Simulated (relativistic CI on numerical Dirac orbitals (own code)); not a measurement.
**One change at a time: Hs65+**

Base calculation: Dirac-Coulomb-Breit CI, orbitals from a KLI potential per configuration, model QED (radiative potential, 1s self-energy scaled to tabulated hydrogen-like ionisation energies), unscaled Slater integrals.

Configuration list (outside the closed core [Ar] 3d10): 4s2.4p6.4d7, 4s2.4p6.4d6.4f, 4s2.4p5.4d8, 4s2.4p5.4d7.4f, 4s.4p6.4d8, 4s.4p6.4d7.4f, 4s2.4p6.4d6.5s, 4s2.4p6.4d5.4f.5s, 4s2.4p6.4d6.5p, 4s2.4p5.4d7.5s, 4s2.4p6.4d6.5f, 4s2.4p6.4d5.5s.5p, 4p6.4d8.4f, 4s2.4p6.4d6.6s, 4s.4p6.4d7.5s, 4p6.4d9, 4p5.4d10, 4p5.4d9.4f, 4s2.4p6.4d5.5s2, 4s2.4p6.4d4.4f.5s2, 4s2.4p5.4d5.4f.5s2, 4s.4p6.4d5.4f.5s2, 4p6.4d8.5s, 4p5.4d9.5s, 4p5.4d8.4f.5s, 4p6.4d7.5s2, 4p6.4d6.4f.5s2, 4p5.4d8.5s2, 4p5.4d7.4f.5s2. Double excitations out of closed p, d and f shells are left out; levels of such configurations are missing from the list, as are those of other unlisted configurations, and high levels can miss mixing partners.

The lowest level and the first level of each name with at least 55 % of one term (blank where a level has no safe partner in the second run):

```json
{"Level": "4s2.4p6.4d7 4F_9/2", "Base (eV)": "0.000", "Shift (eV)": "0.000"}
{"Level": "4s2.4p6.4d7 4F_7/2", "Base (eV)": "125.730", "Shift (eV)": "+0.005"}
{"Level": "4s2.4p6.4d7 4P_5/2", "Base (eV)": "134.453", "Shift (eV)": "+0.003"}
{"Level": "4s2.4p6.4d7 2H_11/2", "Base (eV)": "135.958", "Shift (eV)": "+0.003"}
{"Level": "4s2.4p6.4d7 2F_7/2", "Base (eV)": "141.586", "Shift (eV)": "+0.002"}
{"Level": "4s2.4p6.4d7 2D_3/2", "Base (eV)": "157.928", "Shift (eV)": "-0.001"}
{"Level": "4s2.4p6.4d7 4F_5/2", "Base (eV)": "256.443", "Shift (eV)": "+0.009"}
{"Level": "4s2.4p5.4d8 4G°_11/2", "Base (eV)": "442.424", "Shift (eV)": "-0.298"}
```

At this charge energies of transitions that change n are usually good to better than 1 %, and those within a shell (Δn = 0) to a few per cent.

Q: One thing was changed in a second run, which moved the levels as shown. Which?
A. one mean potential for all configurations
B. configuration mixing switched off
C. QED terms removed
D. Breit term removed
E. P86 correlation estimate
F. only the first 3 configurations

A: A. One mean potential for all configurations. One potential for all configurations removes the relaxation of the orbitals, which moves whole configurations and changes the integrals a little.

LS names give the leading component of a level, which can be under half, so a name can repeat, a term be missing and a line seem to break the LS rules.

Of two timed runs behind this, the shorter needed 17 s of wall time and the longer 21 s, on one thread of Intel Xeon Platinum 8259CL (Skylake/Cascade Lake). The hosts were shared, so the times are rough.
